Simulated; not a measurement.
Ideal-gas functions of CH$_{4}$AlFS, SMILES `[F][AlH][CH2]S` at 400 K and 1 bar, from a frequency run at PBE0-D4/def2-TZVP.

Molar mass 94.09 g/mol, point group Cs (symmetry number 1), electronic degeneracy 1, moments of inertia 56.513, 214.375, 267.763 u Å². Harmonic wavenumbers (cm⁻¹, unscaled): 45, 95, 228, 285, 425, 534, 668, 668, 783, 848, 919, 1060, 1134, 1419, 1964, 2679, 3031, 3079.

Use S(trans) = R[1.5 ln M + 2.5 ln T − 1.1517]; rotational temperatures θ = 24.2544 K / I; S(rot) = R[ln(√π/σ · √(T³/θAθBθC)) + 1.5]; for each mode x = 1.438777 ν̃/T, S = R[x/(eˣ − 1) − ln(1 − e⁻ˣ)] and H = RT x/(eˣ − 1); 1 cm⁻¹ = 0.0119627 kJ/mol; R = 8.31446 J/(mol·K).

Problem. By hand: the entropy, in J/(mol·K).

Solution. Translation 171.6. Rotation: θ = 0.4292, 0.1131, 0.0906 K, giving 114.5. Vibration, mode by mode: 23.46, 17.28, 10.19, 8.46, 5.55, 4.06, 2.78, 2.78, 2.00, 1.66, 1.36, 0.90, 0.73, 0.31, 0.06, 0.01, 0.00, 0.00, in all 81.6. Electronic 0.0. Sum 367.7 J/(mol·K).

Problem. By hand: H − E and G − E in kJ/mol, counted from the electronic energy.

Solution. Zero-point energy ½ × 19864 × 0.0119627 = 118.8; thermal vibration 16.2; translation, rotation and pV give 4 RT = 13.3. H − E = 148.3 kJ/mol, and G − E = 148.3 − 400 × 367.7/1000 = 1.2 kJ/mol.

Vibration gives 22 % of the entropy, 40.7 J/(mol·K) of it from the modes under 150 cm⁻¹: soft modes count most, and the harmonic formula is weakest for them. The sum counts one conformer and one mirror image; others add a mixing term.

Wall times of runs on this molecule (8 atoms): PBE0-D4/def2-TZVP relaxation, 22 s; PBE0-D4/def2-TZVP vibrational analysis, 2 min. They ran on 2 threads of Arm Neoverse V1. The hosts were shared, and the program was a development build.
